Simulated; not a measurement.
Dibenziodolium hydroxide (C₁₂H₉IO), relaxed as a singlet with RKS PBE0-D4/def2-SVP, starting from the GFN2-xTB geometry. Force threshold 0.03 eV/Å.

In the def2 sets I takes a core potential; there is no spin–orbit coupling.

Start:

Cartesian coordinates in Å:
```
O 0.631 -3.441 -1.904
H 0.338 -4.348 -1.957
C -2.571 0.134 2.616
C -1.932 1.355 2.453
C -0.925 1.504 1.519
C -0.547 0.421 0.728
C -1.192 -0.804 0.903
C -2.197 -0.949 1.841
I -0.461 -2.348 -0.406
C 0.732 -0.730 -1.008
C 1.673 -0.812 -2.009
C 2.407 0.317 -2.329
C 2.192 1.502 -1.642
C 1.243 1.569 -0.640
C 0.485 0.448 -0.301
H -3.359 0.028 3.347
H -2.224 2.200 3.060
H -0.435 2.460 1.411
H -2.681 -1.908 1.957
H 1.818 -1.748 -2.519
H 3.146 0.269 -3.115
H 2.769 2.380 -1.890
H 1.088 2.500 -0.116
```

| step | energy (eV) | largest force component (eV/Å) | SCF passes |
| --- | --- | --- | --- |
| 1 | -22709.2402 | 0.786 | 21 |
| 2 | -22709.3034 | 0.275 | 23 |
| 3 | -22709.3223 | 0.115 | 23 |
| 4 | -22709.3250 | 0.130 | 22 |
| 5 (rejected) | -22709.2890 | 2.120 | 23 |
| 6 | -22709.3298 | 0.159 | 23 |
| 7 | -22709.3366 | 0.925 | 22 |
| 8 | -22709.3623 | 0.617 | 22 |
| 9 | -22709.3944 | 0.177 | 22 |
| 10 | -22709.4066 | 0.135 | 22 |
| 11 (rejected) | -22709.3746 | 1.544 | 23 |
| 12 | -22709.4244 | 0.113 | 22 |
| 13 | -22709.4384 | 0.171 | 23 |
| 14 | -22709.4473 | 0.153 | 22 |
| 15 | -22709.4498 | 0.242 | 23 |
| 16 (rejected) | -22709.4416 | 0.706 | 22 |
| 17 | -22709.4544 | 0.091 | 22 |
| 18 | -22709.4560 | 0.042 | 23 |
| 19 | -22709.4566 | 0.018 | 16 |

Force components are those of the run's own axes.

End:

```xyz
23

O     0.6871   -3.6027   -1.7493
H     0.1748   -3.5717   -2.5690
C    -2.5634    0.1241    2.6712
C    -1.9811    1.3736    2.4426
C    -0.9882    1.5236    1.4809
C    -0.5656    0.4155    0.7340
C    -1.1562   -0.8323    0.9720
C    -2.1502   -0.9842    1.9325
I    -0.3800   -2.4175   -0.3076
C     0.7657   -0.7626   -0.9535
C     1.7362   -0.9034   -1.9294
C     2.4531    0.2336   -2.2984
C     2.1854    1.4604   -1.6858
C     1.2109    1.5646   -0.6991
C     0.4725    0.4400   -0.3026
H    -3.3429    0.0154    3.4296
H    -2.3070    2.2401    3.0226
H    -0.5420    2.5065    1.3132
H    -2.6093   -1.9610    2.1147
H     1.9018   -1.8993   -2.3492
H     3.2279    0.1590   -3.0650
H     2.7501    2.3484   -1.9790
H     1.0204    2.5299   -0.2257
```

By distances, no bond broke or formed. The bond that changes most is C7–I9, from 2.15 to 2.18 Å (atoms count from 1).

No frequencies were taken in this run, so the end may be a saddle point.

It took 3.1 min on 4 threads of Arm Neoverse V2 on a shared host, peak host memory 1.2 GiB.
